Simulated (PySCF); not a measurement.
In(F)2(Cl)(SH2) (ClF₂H₂InS), SMILES S.[F][In]([F])[Cl] (of its parts, which are bonded in the computed structure), neutral, multiplicity 1.

Coordinates come from a PBE0-D3(BJ)/def2-SVP optimisation. The structure was generated by enumeration; whether it is a known compound was not checked. The def2 effective core potentials stand for the cores of In; spin–orbit coupling is left out.

Computed with TDA-PBE/def2-SVPD in PySCF.

Vertical excitations. Isolated molecule, no solvent. State labels are in the subgroup Cs.

### Question
Give excitation energies, oscillator strengths and character. (Estimate from the structure and the level; the computed values follow.)

### Answer

```csv
state,symmetry,energy (eV),λ (nm),f,main pairs
S1,A",4.72,263,0.014,HOMO→LUMO 98 %
S2,A',4.77,260,0.022,HOMO−1→LUMO 92 %
S3,A',5.21,238,0.122,HOMO−2→LUMO 88 %
S4,A",5.31,233,0.013,HOMO−4→LUMO 94 %
S5,A",5.36,231,0.000,HOMO−5→LUMO 96 %
S6,A',5.42,229,0.041,HOMO−3→LUMO 90 %
S7,A',6.10,203,0.000,HOMO→LUMO+1 99 %
S8,A",6.16,201,0.000,HOMO−1→LUMO+1 99 %
S9,A',6.28,197,0.012,HOMO−6→LUMO 81 %
S10,A",6.49,191,0.002,HOMO→LUMO+2 99 %
T1,A",4.34,286,0,HOMO→LUMO 100 %
T2,A',4.39,282,0,HOMO−1→LUMO 100 %
T3,A',4.69,264,0,HOMO−2→LUMO 99 %
T4,A',4.94,251,0,HOMO−3→LUMO 99 %
```
Triplets are in the Tamm–Dancoff approximation.
